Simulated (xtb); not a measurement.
xtb input (GFN-FF):

```bash
xtb mol.xyz --gfnff --opt tight --chrg 0 --uhf 1
```
mol.xyz:
```
6

N      1.15580847    -0.31373315    -0.31237443
Si    -0.46273495     0.16813804     0.16347789
H      1.16009568    -1.03632747    -1.03690724
H     -1.09165965    -0.96420542     0.89488048
H     -1.30705422     0.50029215    -1.01420996
H     -0.37375183     1.34244013     1.05416726
```

Output:

```
-----------------------------------------------------------
     |                   =====================                   |
     |                           x T B                           |
     |                   =====================                   |
     |                         S. Grimme                         |
     |          Mulliken Center for Theoretical Chemistry        |
     |                    University of Bonn                     |
      -----------------------------------------------------------

   xtb is free software: you can redistribute it and/or modify it under
   the terms of the GNU Lesser General Public License as published by
   the Free Software Foundation, either version 3 of the License, or
   (at your option) any later version.

   xtb is distributed in the hope that it will be useful,
   but WITHOUT ANY WARRANTY; without even the implied warranty of
   MERCHANTABILITY or FITNESS FOR A PARTICULAR PURPOSE.  See the
   GNU Lesser General Public License for more details.

   Cite this work as:
   * C. Bannwarth, E. Caldeweyher, S. Ehlert, A. Hansen, P. Pracht,
     J. Seibert, S. Spicher, S. Grimme, WIREs Comput. Mol. Sci., 2020, 11,
     e01493. DOI: 10.1002/wcms.1493

   for GFN2-xTB:
   * C. Bannwarth, S. Ehlert and S. Grimme., J. Chem. Theory Comput., 2019,
     15, 1652-1671. DOI: 10.1021/acs.jctc.8b01176
   for GFN1-xTB:
   * S. Grimme, C. Bannwarth, P. Shushkov, J. Chem. Theory Comput., 2017,
     13, 1989-2009. DOI: 10.1021/acs.jctc.7b00118
   for GFN0-xTB:
   * P. Pracht, E. Caldeweyher, S. Ehlert, S. Grimme, ChemRxiv, 2019, preprint.
     DOI: 10.26434/chemrxiv.8326202.v1
   for GFN-FF:
   * S. Spicher and S. Grimme, Angew. Chem. Int. Ed., 2020, 59, 15665-15673.
     DOI: 10.1002/anie.202004239

   for ALPB and GBSA implicit solvation:
   * S. Ehlert, M. Stahn, S. Spicher, S. Grimme, J. Chem. Theory Comput.,
     2021, 17, 4250-4261. DOI: 10.1021/acs.jctc.1c00471

   for ddCOSMO and CPCM-X implicit solvation:
   * M. Stahn, S. Ehlert, S. Grimme, J. Phys. Chem. A,
     2023, XX, XXXX-XXXX. DOI: 10.1021/acs.jpca.3c04382

   for DFT-D4:
   * E. Caldeweyher, C. Bannwarth and S. Grimme, J. Chem. Phys., 2017,
     147, 034112. DOI: 10.1063/1.4993215
   * E. Caldeweyher, S. Ehlert, A. Hansen, H. Neugebauer, S. Spicher,
     C. Bannwarth and S. Grimme, J. Chem. Phys., 2019, 150, 154122.
     DOI: 10.1063/1.5090222
   * E. Caldeweyher, J.-M. Mewes, S. Ehlert and S. Grimme, Phys. Chem. Chem. Phys.
     2020, 22, 8499-8512. DOI: 10.1039/D0CP00502A

   for sTDA-xTB:
   * S. Grimme and C. Bannwarth, J. Chem. Phys., 2016, 145, 054103.
     DOI: 10.1063/1.4959605

   in the mass-spec context:
   * V. Asgeirsson, C. Bauer and S. Grimme, Chem. Sci., 2017, 8, 4879.
[...]
------------------------------------------------------------------------

 ANCopt (total)                0 d,  0 h,  0 min,  0.001 sec
 optimizer setup                ...        0 min,  0.000 sec (  5.662%)
 model hessian                  ...        0 min,  0.000 sec (  5.882%)
 ANC generation                 ...        0 min,  0.000 sec (  7.000%)
 coordinate transformation      ...        0 min,  0.000 sec ( 12.147%)
 single point calculation       ...        0 min,  0.000 sec ( 22.573%)
 optimization log               ...        0 min,  0.000 sec ( 13.126%)
 hessian update                 ...        0 min,  0.000 sec (  1.916%)
 rational function              ...        0 min,  0.000 sec ( 14.361%)

================
 final structure:
================
6
 xtb: 6.7.1 (edcfbbe)
N            1.09730018845405       -0.32694805744856       -0.34659278909069
Si          -0.47800982531228        0.15137131816145        0.16716814623199
H            1.23441260630930       -1.01683234689536       -1.02988419447824
H           -1.11651239208226       -0.94161856197412        0.91311728548734
H           -1.29976544162419        0.50770387827253       -0.99721008724818
H           -0.35672163574463        1.32292804988407        1.04243563909777

 Bond Distances (Angstroems)
 ---------------------------
N1-Si2=1.7246        N1-H3=0.9806         Si2-N1=1.7246        Si2-H4=1.4693        Si2-H5=1.4690        Si2-H6=1.4674
H3-N1=0.9806         H4-Si2=1.4693        H5-Si2=1.4690        H6-Si2=1.4674
 N  H  Rav=0.9806 sigma=0.0000  Rmin=0.9806  Rmax=0.9806     1
 Si H  Rav=1.4686 sigma=0.0008  Rmin=1.4674  Rmax=1.4693     3
 Si N  Rav=1.7246 sigma=0.0000  Rmin=1.7246  Rmax=1.7246     1

 selected bond angles (degree)
 --------------------
H3-N1-Si2=122.03               H4-Si2-N1=109.99               H5-Si2-N1=110.01               H5-Si2-H4=109.86
H6-Si2-N1=108.88               H6-Si2-H4=109.09               H6-Si2-H5=108.99

 selected dihedral angles (degree)
 ---------------------------------
H4-Si2-N1-H3= 68.64           H5-Si2-N1-H3=307.50           H6-Si2-N1-H3=188.13
           -------------------------------------------------
          |                Final Singlepoint                |
           -------------------------------------------------
         :::::::::::::::::::::::::::::::::::::::::::::::::::::
         ::                     SUMMARY                     ::
         :::::::::::::::::::::::::::::::::::::::::::::::::::::
         :: total energy              -0.653295809321 Eh    ::
         :: gradient norm              0.000196857654 Eh/a0 ::
         ::.................................................::
         :: bond energy               -0.665682940844 Eh    ::
         :: angle energy               0.017955542756 Eh    ::
         :: torsion energy             0.000159928281 Eh    ::
         :: repulsion energy           0.025894099363 Eh    ::
         :: electrostat energy        -0.030033040603 Eh    ::
         :: dispersion energy         -0.001588887696 Eh    ::
         :: HB energy                  0.000000000000 Eh    ::
         :: XB energy                  0.000000000000 Eh    ::
         :: bonded atm energy         -0.000000510577 Eh    ::
         :: external energy            0.000000000000 Eh    ::
         :: add. restraining           0.000000000000 Eh    ::
         :: total charge              -0.000000000000 e     ::
         :::::::::::::::::::::::::::::::::::::::::::::::::::::

           -------------------------------------------------
          |                Property Printout                |
           -------------------------------------------------

molecular dipole:
                 x           y           z       tot (Debye)
 q only:       -0.627      -0.076      -0.057       1.611
           -------------------------------------------------
          |                Geometry Summary                 |
           -------------------------------------------------

      molecular mass/u    :       46.1239649
   center of mass at/Å    :        0.0085337      -0.0099072      -0.0050241
  moments of inertia/u·Å² :        0.6401464E+01   0.3698478E+02   0.3755732E+02
rotational constants/cm⁻¹ :        0.2633403E+01   0.4557992E+00   0.4488508E+00

 * 5 selected distances

     #   Z          #   Z                                           value/Å
     1   7 N        2  14 Si                                      1.7246281 (max)
     1   7 N        3   1 H                                       0.9806261 (min)
     2  14 Si       4   1 H                                       1.4692695
     2  14 Si       5   1 H                                       1.4690243
     2  14 Si       6   1 H                                       1.4674296

 * 3 distinct bonds (by element types)

   Z      Z             #   av. dist./Å        max./Å        min./Å
   1 H    7 N           1     0.9806261     0.9806261     0.9806261
   1 H   14 Si          3     1.4685745     1.4692695     1.4674296
   7 N   14 Si          1     1.7246281     1.7246281     1.7246281

optimized geometry written to: xtbopt.xyz

           -------------------------------------------------
          | TOTAL ENERGY               -0.653295809321 Eh   |
          | GRADIENT NORM               0.000196857654 Eh/α |
Note: The following floating-point exceptions are signalling: IEEE_UNDERFLOW_FLAG IEEE_DENORMAL
normal termination of xtb
           -------------------------------------------------
########################################################################
[WARNING] Runtime exception occurred
-1- gfnff_setup: Could not read topology file.
########################################################################

------------------------------------------------------------------------
------------------------------------------------------------------------
 total:
 SCF:
 ANC optimizer:
```
